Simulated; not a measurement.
Reactions of CH$_{5}$AlClFSi, SMILES `FC[SiH2][AlH][Cl]`.

Isolated molecules relaxed with PBE0-D4/def2-TZVP; ΔE leaves out vibrations. CCSD(T)/CBS is the MP2 limit (def2-TZVPP, def2-QZVPP) plus CCSD(T) − MP2 in def2-TZVPP, frozen cores. This one scheme is used for every species. Scalar relativity is left out up to krypton. One conformer a species, not always the lowest. Close contacts that the SMILES don't draw, and that count in the energies: Al···F 2.02 Å in `FC[SiH2][AlH][Cl]`; H···Al 1.99 Å in `B[NH][AlH][Cl]`.

**Question.** Order these by ΔE at CCSD(T)/CBS, lowest first. (An estimate is asked.)
A. `FC[SiH2][AlH][Cl]` + CH₃SH → `C[S][AlH][Cl]` + `FC[SiH3]`
B. `FC[SiH2][AlH][Cl]` + `O[SiH2]O` → `O[SiH2]OCF` + `[SiH3][AlH][Cl]`
C. `FC[SiH2][AlH][Cl]` + `OBS` → `SB[O][AlH][Cl]` + `FC[SiH3]`
D. `FC[SiH2][AlH][Cl]` + CH₄ → `C[SiH2]CF` + `[AlH2][Cl]`
E. `FC[SiH2][AlH][Cl]` + `BN` → `B[NH][AlH][Cl]` + `FC[SiH3]`
F. `FC[SiH2][AlH][Cl]` + `[ZnH2]` → `FC[SiH2][ZnH]` + `[AlH2][Cl]`

**Answer.** C (-115.9 kJ/mol), A (-81.3 kJ/mol), E (-46.1 kJ/mol), F (+6.4 kJ/mol), D (+36.1 kJ/mol), B (+55.8 kJ/mol).

Largest T1 diagnostic: 0.016, for `[ZnH2]`.

Wall times of runs on species here (3 to 11 atoms): PBE0-D4/def2-TZVPP single point (16 runs), 0.25 to 8.5 s each; PBE0-D4/def2-TZVP vibrational analysis (14 runs), 1.7 s to 3.2 min each. They ran on 2 to 4 threads of various Arm Neoverse and Intel Xeon processors (where recorded). Some hosts were shared with other jobs. The program was a development build.
